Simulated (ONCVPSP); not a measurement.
**Building the ONCV potential for uranium (U) (LDA (Perdew-Zunger), scalar-relativistic).**

```json
{
 "Element": "U",
 "Generator": "ONCVPSP 4.0.1",
 "Type": "optimised norm-conserving Vanderbilt (ONCV)",
 "Functional": "LDA (Perdew-Zunger)",
 "Relativity": "scalar-relativistic",
 "Frozen core": "[Xe] 4f14 5d10",
 "Valence charge": "14",
 "Reference configuration": "5f2 6s2 6p6 6d2 7s2",
 "Partial waves": "6s+7s: rc 2.65 bohr, ncon 4, nbas 9, qcut 5.8 1/bohr, 2 projectors; 6p: rc 3.00 bohr, ncon 3, nbas 6, qcut 5.5 1/bohr, 2 projectors, debl 3.6 Ha; 6d: rc 2.85 bohr, ncon 5, nbas 8, qcut 3.7 1/bohr, 2 projectors, debl 1.7 Ha; 5f: rc 1.70 bohr, ncon 4, nbas 8, qcut 11.8 1/bohr, 2 projectors, debl 1.4 Ha",
 "Local potential": "polynomial inside 1.65 bohr (lpopt 3, dvloc0 1 Ha)",
 "Core correction": "Teter function, fcfact 3, rcfact 1.2"
}
```

Question: Estimate the cutoffs (Ha) at which the residual kinetic energy of the hardest occupied pseudo-wave falls to 1 and 0.1 mHa per electron.

Answer: 46 Ha and 52 Ha.

Question: Does the potential have ghost states?

Answer: No bound ghost flagged; GHOST(+) flagged for s at 90.4 eV.

Question: Which valence shell sets the plane-wave cutoff?

Answer: 5f: 46 Ha for 1 mHa per electron, against 9 Ha for 6s.

Question: Tests: 5f3 6s2 6p6 6d1 7s2; 5f3 6s2 6p6 6d1 7s1; 5f3 6s2 6p6 6d1 7s0; 5f3 6s2 6p6 6d0 7s0. Which has the largest error in its energy relative to the reference configuration, and how large is it?

Answer: 5f3 6s2 6p6 6d0 7s0, with -101 meV (all-electron minus pseudo) on +35.48 eV.

Cost: the ONCVPSP run behind this needed 6.8 s (wall time) on one thread (processor not recorded).
